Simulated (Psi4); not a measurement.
C₄H₁₃InO, singlet, at a GFN2-xTB geometry (such geometries of metal compounds can be far from the true shape) (core potentials on In); PBE/def2-TZVPP (Psi4).

Input for Psi4:
```
memory 2 GB

molecule {
0 1
In   -0.20174821   -0.73629944    0.27610090
H     0.98536171   -1.81719029   -0.40398313
C     0.23526948    0.16931659    2.26020609
H    -0.37575235    1.06492587    2.38355706
H     1.28524177    0.44546894    2.35704607
H    -0.00938045   -0.51877209    3.06830815
C    -2.22553875   -0.65987363   -0.63638663
H    -2.84030574    0.06779644   -0.10441505
H    -2.72252982   -1.62774395   -0.58161820
H    -2.16339179   -0.36880139   -1.68465985
C     2.16362029    1.16501849   -1.23062343
O     0.76740328    1.11128177   -1.04737174
C     0.16517559    2.38198849   -0.97436080
H     2.64606574    1.73517938   -0.42917538
H     2.51411811    0.13403676   -1.20760109
H     2.40746900    1.62089395   -2.19691693
H     0.29485056    2.92496041   -1.91773577
H     0.58880668    2.97482162   -0.15598812
H    -0.89527736    2.21414344   -0.78979945
}

set {
  basis def2-tzvpp
}

energy('pbe')
print_variables()
```

What the program printed (banner, timings and long lists left out):

```
   => Loading Basis Set <=

    Name: DEF2-TZVPP
    Role: ORBITAL
    Keyword: BASIS

    !!!  WARNING: ECP capability is in beta. Please check occupations closely.  !!!

         ---------------------------------------------------------
                                   SCF
               by Justin Turney, Rob Parrish, Andy Simmonett
                          and Daniel G. A. Smith
                              RKS Reference
         ---------------------------------------------------------

  ==> Geometry <==

    Molecular point group: c1
    Full point group: C1

    Geometry (in Angstrom), charge = 0, multiplicity = 1:

       Center              X                  Y                   Z               Mass
    ------------   -----------------  -----------------  -----------------  -----------------
         IN          -0.175102008813    -0.625714130173     0.243171452668   114.903878776000
         H            1.012007911187    -1.706604980173    -0.436912577332     1.007825032230
         C            0.261915681187     0.279901899827     2.227276642668    12.000000000000
         H           -0.349106148813     1.175511179827     2.350627612668     1.007825032230
         H            1.311887971187     0.556054249827     2.324116622668     1.007825032230
         H            0.017265751187    -0.408186780173     3.035378702668     1.007825032230
         C           -2.198892548813    -0.549288320173    -0.669316077332    12.000000000000
         H           -2.813659538813     0.178381749827    -0.137344497332     1.007825032230
         H           -2.695883618813    -1.517158640173    -0.614547647332     1.007825032230
         H           -2.136745588813    -0.258216080173    -1.717589297332     1.007825032230
         C            2.190266491187     1.275603799827    -1.263552877332    12.000000000000
         O            0.794049481187     1.221867079827    -1.080301187332    15.994914619570
         C            0.191821791187     2.492573799827    -1.007290247332    12.000000000000
         H            2.672711941187     1.845764689827    -0.462104827332     1.007825032230
         H            2.540764311187     0.244622069827    -1.240530537332     1.007825032230
         H            2.434115201187     1.731479259827    -2.229846377332     1.007825032230
         H            0.321496761187     3.035545719827    -1.950665217332     1.007825032230
[...]
   @DF-RKS iter   5:  -425.33880570771578   -4.11647e-02   3.29179e-04 DIIS/ADIIS
   @DF-RKS iter   6:  -425.34556775305214   -6.76205e-03   6.37255e-05 DIIS
   @DF-RKS iter   7:  -425.34582816030598   -2.60407e-04   2.45637e-05 DIIS
   @DF-RKS iter   8:  -425.34587347347144   -4.53132e-05   5.65624e-06 DIIS
   @DF-RKS iter   9:  -425.34587569150364   -2.21803e-06   1.29626e-06 DIIS
   @DF-RKS iter  10:  -425.34587576818046   -7.66768e-08   7.64748e-07 DIIS
  Energy and wave function converged.

  ==> Post-Iterations <==

   Electrons on quadrature grid:
      Ntotal   =   66.0000662290 ; deviation = 6.623e-05

    Orbital Energies [Eh]
    ---------------------

    Doubly Occupied:

[...]
    Virtual:

[...]
    Final Occupation by Irrep:
              A
    DOCC [    33 ]
    NA   [    33 ]
    NB   [    33 ]

  @DF-RKS Final Energy:  -425.34587576818046

   => Energetics <=

    Nuclear Repulsion Energy =            364.7377978073642453
    One-Electron Energy =               -1377.9213625928330202
    Two-Electron Energy =                 639.3618624545696321
    DFT Exchange-Correlation Energy =     -51.5241734372813056
    Empirical Dispersion Energy =           0.0000000000000000
    VV10 Nonlocal Energy =                  0.0000000000000000
    Total Energy =                       -425.3458757681804627

Computation Completed

Properties will be evaluated at   0.000000,   0.000000,   0.000000 [a0]

Properties computed using the SCF density matrix

 Multipole Moments:

 ------------------------------------------------------------------------------------
     Multipole            Electronic (a.u.)      Nuclear  (a.u.)        Total (a.u.)
 ------------------------------------------------------------------------------------

 L = 1.  Multiply by 2.5417464519 to convert [e a0] to [Debye]
 Dipole X            :        -13.5631990           13.9983330            0.4351340
 Dipole Y            :        -51.6124403           52.7517333            1.1392930
 Dipole Z            :         18.3092374          -18.7161666           -0.4069293
 Magnitude           :                                                    1.2856600

 ------------------------------------------------------------------------------------

  Variable Map:
  ----------------------------------------------------------------------------
[...]
  Array Variable Map:
  ----------------------------------------------------------------------------
[...]
[...]
```
